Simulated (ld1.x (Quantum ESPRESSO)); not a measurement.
ytterbium (Yb): TM pseudisation with BLYP, scalar-relativistic reference atom.

Input for ld1.x (Quantum ESPRESSO) 7.5:

```
&input
   title='Yb', zed=70., rel=1, dft='BLYP', iswitch=3,
   config='[Xe] 4f13 5d1 6s1.75 6p0.25',
   nld=3, rlderiv=2.25, eminld=-6.0, emaxld=5.0, deld=0.02
 /
 &inputp
   pseudotype=2, tm=.true., lloc=2,
   nlcc=.false.,
   file_pseudopw='Yb.UPF', file_wfcaegen='ae.wfc', file_wfcncgen='nc.wfc', file_beta='beta', file_chi='chi'
 /
3
5S  1  0   2.00   0.00  0.45  0.45  0.0
5P  2  1   6.00   0.00  2.00  2.00  0.0
5D  3  2   1.00   0.00  2.05  2.05  0.0
 &test
   configts(1)='5s2 5p6 5d1 6s1.75 6p0.25'
 /
```

Command:

```bash
ld1.x < Yb.in > Yb.out
```

Resulting log (shortened: banner, matrices, multipoles, cross overlaps and the repeated all-electron block are left out):

```
[... start of the log left out ...]

     Message from routine run_pseudo:
     Warning: convergence not achieved
     Computing logarithmic derivative in   2.24291
     Computing the partial wave expansion
     R is outside the sphere for l=    0 j= 0.00
     R is outside the sphere for l=    1 j= 0.00
       no projector for channel:   2

     ---------------------- Testing the pseudopotential ----------------------

     Yb
     scalar relativistic calculation

     atomic number is 70.00   valence charge is 11.00
     dft =BLYP   lsd =0 sic =0 latt =0  beta=0.20 tr2=1.0E-14
     mesh =1269 r(mesh) =  99.63413 xmin = -7.00 dx = 0.01250

     n l     nl             e AE (Ry)        e PS (Ry)    De AE-PS (Ry)
     1 0     5S   1( 2.00)       -4.37226       -8.46421        4.09196  !
     2 1     5P   1( 6.00)       -2.29065       -0.09394       -2.19671  !
     3 2     5D   1( 1.00)       -0.14879       -0.00000       -0.14879  !
     2 0     6S   1( 1.75)       -0.34391       -0.44708        0.10317  !
     3 1     6P   1( 0.25)       -0.10110       -0.14639        0.04530  !

     eps = 4.2E+01  iter =201

     Etot =  -28120.974380 Ry,  -14060.487190 Ha, -382605.347736 eV
     Etotps =   -18.485666 Ry,      -9.242833 Ha,    -251.510302 eV

     Ekin =     -13.492633 Ry,      -6.746317 Ha,    -183.576624 eV
     Encl =      -4.961602 Ry,      -2.480801 Ha,     -67.506031 eV
     Ehrt =       0.216023 Ry,       0.108012 Ha,       2.939148 eV
     Ecxc =      -0.247455 Ry,      -0.123727 Ha,      -3.366794 eV

     ---------------------- End of pseudopotential test ----------------------
```

The run took about 2.8 s on one core of a shared server CPU.
